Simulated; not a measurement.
Species: Mo+. Configuration: [Ar] 3d10 4s2 4p5.75 4d5 4f0.25 (fractional occupations, a model configuration). All-electron calculation, scalar-relativistic Kohn-Sham, PW91, spin-polarised, spherical densities, finite nucleus; open shells are filled with parallel spins first (spin-orbit coupling, left out, can overturn this in heavy ions); Fermi nuclear charge, rms radius 4.4091 fm. Program: a radial shooting solver on a logarithmic mesh with Libxc functionals.

X-ray form factor f0, the Fourier transform of the density (f0(0) = 41):

sin(theta)/lambda (1/angstrom)  f0 (electrons)
0.05                                    40.098
0.1                                     38.334
0.15                                    35.915
0.2                                     33.281
0.25                                    30.728
0.3                                     28.408
0.4                                     24.612
0.5                                     21.784
0.6                                     19.582
0.8                                     16.018
1                                       12.955
1.25                                     9.894
1.5                                      7.833
2                                        5.806

The calculation behind this took 0.34 s of wall time on one thread (processor not recorded).
